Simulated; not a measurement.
`O[AsH][SiH3]` + `CN[SiH](O)O` → `CN([SiH3])[SiH](O)O` + `O[AsH2]`  (cleavage of the Si–As bond)

Gas-phase electronic energies from the program, PBE0-D4/def2-TZVP geometries. CCSD(T)/CBS adds triple-zeta CCSD(T) − MP2 to the extrapolated MP2 energy (def2 sets, frozen cores). Functionals use def2-TZVPP. B3LYP here is the variant with VWN-RPA as its local correlation; programs differ in this. For As outer-core shells are correlated without core-valence functions, which leaves a few kJ/mol of doubt a bond. Scalar relativity is left out up to krypton. One conformer a species, not always the lowest.

`O[AsH][SiH3]`:

```xyz
8

O    -1.505    1.032   -0.662
As    0.118    1.307    0.100
Si    0.555   -0.996    0.470
H    -2.074    1.762   -0.407
H     0.930    1.296   -1.198
H     2.007   -1.138    0.768
H     0.200   -1.815   -0.716
H    -0.231   -1.449    1.646
```

`CN[SiH](O)O`:

Z-matrix (Å, degrees):
```
C
N 1 1.448
H 1 1.094 2 111.4
H 1 1.096 2 112.8 3 122.1
H 1 1.092 2 109.5 3 -118.4
Si 2 1.696 1 125.4 3 140.5
H 2 1.007 1 114.4 3 -58.3
O 6 1.639 2 112.3 1 54.0
O 6 1.648 2 112.8 1 -61.9
H 6 1.483 2 105.3 1 175.8
H 8 0.959 6 116.0 2 -142.9
H 9 0.958 6 116.5 2 -53.5
```

`CN([SiH3])[SiH](O)O`:

Z-matrix (Å, degrees):
```
C
N 1 1.465
H 1 1.094 2 110.5
H 1 1.095 2 112.3 3 -120.0
H 1 1.094 2 110.9 3 118.8
Si 2 1.725 1 116.4 3 -162.8
Si 2 1.721 1 115.4 3 24.6
H 6 1.491 2 113.5 1 -75.3
H 6 1.487 2 109.6 1 163.7
H 6 1.488 2 108.6 1 44.2
O 7 1.634 2 114.3 1 62.7
O 7 1.638 2 109.3 1 -177.0
H 7 1.478 2 108.2 1 -52.2
H 11 0.959 7 117.7 2 72.4
H 12 0.958 7 118.5 2 41.9
```

`O[AsH2]`:

Cartesian coordinates in Å:
```
O 0.584 -0.296 -0.898
As -0.017 0.311 0.688
H 1.529 -0.132 -0.935
H -1.238 1.037 0.126
H -0.858 -0.920 1.020
```

(1) Is it downhill or uphill in electronic energy at CCSD(T)/CBS, and by how much? (An estimate is asked.)

(2) What do these levels give: PBE-D4, PBE0-D4, B3LYP-D4, ωB97X-V, B2PLYP, r2SCAN, B3LYP, MP2/def2-TZVPP, CCSD/def2-TZVPP, CCSD(T)/def2-TZVPP, HF/def2-QZVPP, SCS-MP2/def2-QZVPP? (An estimate is asked.)

Largest T1 diagnostic among the species: 0.012.

Results:

(1) The calculation gave: Downhill: ΔE = -26.3 kJ/mol.

(2) The calculation gave: PBE-D4 -12.5, PBE0-D4 -16.7, B3LYP-D4 -24.1, ωB97X-V -25.8, B2PLYP -23.9, r2SCAN -20.3, B3LYP -17.0, MP2/def2-TZVPP -32.5, CCSD/def2-TZVPP -29.1, CCSD(T)/def2-TZVPP -29.6, HF/def2-QZVPP -30.1, SCS-MP2/def2-QZVPP -32.3 kJ/mol.

From PBE to PBE0 (25 % exact exchange), in def2-TZVPP and without D4, ΔE moves by −4.6 kJ/mol. The D4 term adds −7.1 kJ/mol with B3LYP and −4.1 kJ/mol with PBE0; it sums over pairs of atoms, weighted by their polarisabilities, and B3LYP, whose exchange is more repulsive, gets the larger term.

Wall times of runs on species here (5 to 15 atoms): PBE-D4/def2-TZVPP single point (4 runs), 1.1 to 2.8 s each on 2 to 4 threads, plus one NVIDIA H100 GPU for one of the runs; PBE0-D4/def2-TZVPP single point (4 runs), 1.1 to 3.5 s each on 2 to 4 threads, plus one NVIDIA H100 GPU for one of the runs; wB97X-V/def2-TZVPP single point (4 runs), 3 to 9.5 s each on 2 to 4 threads, plus one NVIDIA H100 GPU for one of the runs; MP2/def2-QZVPP single point (4 runs), 4.1 to 25 s each on 2 to 4 threads, plus one NVIDIA H100 GPU for one of the runs; CCSD(T)/def2-TZVPP single point (4 runs), 7 s to 3.7 min each on 2 to 4 threads, plus one NVIDIA H100 GPU for one of the runs; PBE0-D4/def2-TZVP vibrational analysis (2 runs), 28 s to 1.9 min each on 2 threads. They ran on AMD EPYC 7R13 or Arm Neoverse V1. The hosts and some GPUs were shared, and the program was a development build.
